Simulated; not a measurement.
Ce I, configuration [Kr] 4d10 4f1 5s2 5p5 5d1 6s2 7s1 (not the ground configuration). All-electron calculation, scalar-relativistic Kohn-Sham, exchange-only LDA, spin-polarised, spherical densities, point nucleus; open shells are filled with parallel spins first (spin-orbit coupling, left out, can overturn this in heavy ions). Program: a radial shooting solver on a logarithmic mesh with Libxc functionals.

Local quantities along the radius. ELF = 1/(1 + alpha^2) is the electron localisation function; alpha = (tau - tau_W)/tau_unif compares the Pauli kinetic energy density with that of the uniform gas (summed over spins); 4 pi r^2 rho is in e/bohr; r v_xc is r times the local exchange-correlation potential of spin up (hartree bohr). tau is taken from the large components.

| r (bohr) | ELF | alpha | 4 pi r^2 rho | r v_xc |
|---|---|---|---|---|
| 0.000869 | 0.999 | 0.02388 | 2.179 | -0.05240 |
| 0.001216 | 0.999 | 0.02401 | 3.847 | -0.07084 |
| 0.001688 | 0.999 | 0.02499 | 6.596 | -0.09458 |
| 0.002362 | 0.999 | 0.02724 | 11.21 | -0.1262 |
| 0.003279 | 0.999 | 0.03133 | 18.25 | -0.1657 |
| 0.004588 | 0.998 | 0.03891 | 28.81 | -0.2158 |
| 0.006421 | 0.997 | 0.05321 | 42.81 | -0.2754 |
| 0.008913 | 0.993 | 0.08159 | 58.19 | -0.3403 |
| 0.01247 | 0.978 | 0.1483 | 71.41 | -0.4075 |
| 0.01745 | 0.905 | 0.3241 | 76.29 | -0.4660 |
| 0.02423 | 0.626 | 0.7722 | 71.59 | -0.5090 |
| 0.0339 | 0.334 | 1.412 | 67.02 | -0.5569 |
| 0.04707 | 0.441 | 1.126 | 77.48 | -0.6521 |
| 0.06586 | 0.716 | 0.6302 | 97.21 | -0.7866 |
| 0.09216 | 0.677 | 0.6905 | 94.55 | -0.8717 |
| 0.1279 | 0.354 | 1.352 | 75.04 | -0.9004 |
| 0.179 | 0.527 | 0.9469 | 81.05 | -1.034 |
| 0.2505 | 0.757 | 0.5670 | 80.07 | -1.152 |
| 0.3478 | 0.357 | 1.343 | 42.17 | -1.040 |
| 0.4866 | 0.404 | 1.215 | 32.78 | -1.077 |
| 0.6756 | 0.755 | 0.5698 | 34.06 | -1.217 |
| 0.9453 | 0.403 | 1.216 | 16.51 | -1.078 |
| 1.323 | 0.406 | 1.210 | 8.619 | -1.002 |
| 1.836 | 0.612 | 0.7961 | 5.212 | -0.9702 |
| 2.57 | 0.229 | 1.833 | 2.057 | -0.8127 |
| 3.567 | 0.402 | 1.220 | 1.005 | -0.6915 |
| 4.992 | 0.229 | 1.835 | 0.3685 | -0.5260 |
| 6.985 | 0.077 | 3.454 | 0.1398 | -0.4942 |
| 9.697 | 0.988 | 0.1111 | 0.1418 | -0.5919 |
| 13.57 | 1.000 | 0.004554 | 0.05515 | -0.4845 |
| 18.99 | 1.000 | 0.0002683 | 0.004763 | -0.2395 |

On this mesh the ELF has minima near r = 0.034, 0.13, 0.41, 1.1, 2.6, 5.9 bohr, which separate the shells, and maxima near 0.078 (0.75), 0.25 (0.76), 0.68 (0.75), 1.8 (0.61), 4.2 (0.54).

Self-consistent cycle (total energy in hartree, residual of the potential): 1: -8845.192767, 4e+00; 2: -8847.301439, 1e+00; 3: -8847.395651, 6e-01; 4: -8847.418638, 3e-02; 5: -8847.419331, 7e-03; 6: -8847.419703, 2e-03; 7: -8847.419673, 5e-04; 8: -8847.419679, 2e-04; 9: -8847.419680, 8e-05; 10: -8847.419680, 5e-05; 11: -8847.419680, 4e-07; 12: -8847.419680, 4e-08; 13: -8847.419680, 3e-09.

The calculation behind this needed 0.29 s (wall time) on one thread (processor not recorded).
